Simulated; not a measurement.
A set of 12 reactions (substitution), with CCSD(T)/CBS values in kJ/mol:

| reaction | ΔE |
| --- | --- |
| `CC1=CCCO1` + `[OH][Ga]([Cl])[Cl]` → `C[O][Ga]([Cl])[Cl]` + `C1=COCC1` | 84.7 |
| `C[SiH2]/C=C/[SiH3]` + `S[SiH2][SeH]` → `C[Se][SiH2]S` + `[SiH3]/C=C/[SiH3]` | 42.0 |
| `C=CC(C)=N` + `[GeH3][TeH]` → `C[Te][GeH3]` + `C=CC=N` | 15.2 |
| `[CH3][AlH][c]1ccccc1` + `CCS` → `CCSc1ccccc1` + `[CH3][AlH2]` | 44.0 |
| `C=[C]([AlH2])[SiH2]S` + NH₃ → `C=[C](N)[AlH2]` + `[SiH3]S` | 80.6 |
| `O=[CH][GeH2][SiH3]` + `O[SiH2]F` → `O=CO[SiH2]F` + `[SiH3][GeH3]` | -39.0 |
| `CC(C)(C)S` + `[OH][Ga]([Cl])[Cl]` → `CC(C)(C)[O][Ga]([Cl])[Cl]` + H₂S | 19.4 |
| `BC(=C)Cl` + `C1N[SiH2]1` → `BC(=C)N1C[SiH2]1` + HCl | -23.0 |
| `C[NH][Al]([Cl])[Cl]` + `N=C(O)Cl` → `C/N=C(/O)Cl` + `[NH2][Al]([Cl])[Cl]` | -19.5 |
| `CO[Si]F` + `[OH][Mg][O][SiH3]` → `C[O][Mg][O][SiH3]` + `O[Si]F` | 4.7 |
| `CC(C)(C)[O][Zn][F]` + `[CH2]1[NH][SnH2]1` → `C[N]1[CH2][SnH2]1` + `CC(C)[O][Zn][F]` | 34.0 |
| `NCO[SiH](O)F` + `[OH][InH2]` → `NC[O][InH2]` + `O[SiH](O)F` | -3.1 |

Program: an electronic-structure code. Geometries: PBE0-D4/def2-TZVP. ΔE: electronic, gas phase. CCSD(T)/CBS adds triple-zeta CCSD(T) − MP2 to the extrapolated MP2 energy (def2 sets, frozen cores). This one scheme is used for every species. Double bonds are as drawn, so ΔE can hold a change between cis and trans. Functionals use def2-TZVPP. B3LYP here is the variant with VWN-RPA as its local correlation; programs differ in this. Elements past krypton have def2 core potentials. For Ga, Ge, In, Mg, Se, Sn, Te outer-core shells are correlated without core-valence functions, which leaves a few kJ/mol of doubt a bond. Scalar relativity is left out up to krypton. Each species was taken in one conformer, which may not be the lowest. Close contacts that the SMILES don't draw, and that count in the energies: S···Al 2.57 Å in `C=[C]([AlH2])[SiH2]S`.

**Question.** Give the mean, mean absolute and largest difference (level minus CCSD(T)/CBS, kJ/mol) for: PBE-D4, PBE0-D4, B3LYP-D4, ωB97X-V, ωB97M-V, B2PLYP, PBE0, B3LYP, MP2/def2-TZVPP, SCS-MP2/def2-TZVPP, HF/def2-QZVPP, MP2/def2-QZVPP, HF/CBS(def2), MP2/CBS(def2). (An estimate is asked.)

**Answer.** The program gave:
```csv
level,mean,mean absolute,largest
PBE-D4,-2.5,3.4,-9.4
PBE0-D4,-1.4,3.3,-8.0
B3LYP-D4,-3.8,5.3,-12.8
ωB97X-V,-1.9,4.6,-11.8
ωB97M-V,-0.3,3.1,-8.1
B2PLYP,-2.1,3.3,-15.6
PBE0,-0.9,3.7,-11.9
B3LYP,-3.1,5.6,-26.6
MP2/def2-TZVPP,0.0,3.0,5.5
SCS-MP2/def2-TZVPP,-1.0,2.2,-4.2
HF/def2-QZVPP,-3.4,10.9,-33.5
MP2/def2-QZVPP,0.5,3.1,7.9
HF/CBS(def2),-3.4,10.9,-33.5
MP2/CBS(def2),0.9,3.5,9.7
```

The largest T1 diagnostic in the set is 0.017, for `[OH][InH2]` (customary mark 0.02).

CCSD(T)/CBS is a level of theory with its own doubt, and the functionals carry their triple-zeta basis error, so these figures describe this set and don't rank the functionals.

Wall-clock times of runs on species here (2 to 19 atoms): PBE-D4/def2-TZVPP single point (47 runs), 0.2 to 12 s each on 2 to 4 threads, plus one NVIDIA H100 GPU for 5 of the runs; CCSD(T)/def2-QZVPP single point (8 runs), 0.95 s to 6.2 min each on 2 threads, plus one NVIDIA H100 GPU for 4 of the runs; MP2/def2-QZVPP single point (37 runs), 5.5 to 52 s each on 2 to 4 threads, plus one NVIDIA H100 GPU for 3 of the runs; PBE0-D4/def2-TZVP vibrational analysis (37 runs), 1.5 s to 5.1 min each on 2 to 4 threads, plus one NVIDIA H100 GPU for 2 of the runs. They ran on various AMD EPYC, Arm Neoverse and Intel Xeon processors (where recorded). Some hosts and some GPUs were shared, so the times are rough. The program was a development build.
